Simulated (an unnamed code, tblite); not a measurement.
Cost and result up the ladder for (CdS)6 ring (Cd6S6) (12 atoms). Total charge 0; singlet. Geometry: PBE-D4/def2-SVP.

```xyz
12

Cd    1.469   -2.973   -0.275
S    -0.245   -4.560    0.056
Cd   -1.788   -2.961    0.851
S    -3.385   -1.402    1.623
Cd   -1.764    0.127    2.394
S    -0.131    1.639    3.177
Cd   -0.258    3.055    1.292
S    -0.356    4.517   -0.557
Cd    0.285    2.859   -2.110
S     0.892    1.231   -3.709
Cd    2.056   -0.105   -2.153
S     3.225   -1.427   -0.587
```

The unnamed code on 2 threads of AMD EPYC 7R13 on a shared host and a share (18 GiB) of an NVIDIA H100 80GB HBM3; xTB runs through tblite. Times are rough, summed over both states, and most runs start from the orbitals of an earlier one. PBE0-D4/def2-TZVP serves as the yardstick here, not as an exact answer. The other state is a triplet.

In the def2 sets Cd takes a core potential; there is no spin–orbit coupling. The xTB rows come from tblite. Single mean-field runs in def2-TZVP are fitted with def2-universal-jkfit. HOMO above LUMO, or a gap near zero within one spin, warns that the state may not be the lowest or that an electron is smeared out.

xTB has no spin-polarisation term.

| level | functions | wall time | vertical triplet (eV) | difference from PBE0-D4/def2-TZVP (eV) | remarks |
| --- | --- | --- | --- | --- | --- |
| GFN1-xTB | 78 | – | 2.96 | -0.52 | – |
| GFN2-xTB | 78 | – | 2.47 | -1.01 | – |
| PBE-D4/def2-TZVP | 462 | 13 s | 2.85 | -0.63 | gap within one spin near zero (triplet) |
| r2SCAN-D4/def2-TZVP | 462 | 30 s | 3.10 | -0.38 | gap within one spin near zero (triplet) |
| PBE0-D4/def2-TZVP (with forces) | 462 | 33 s | 3.48 | 0.00 | – |
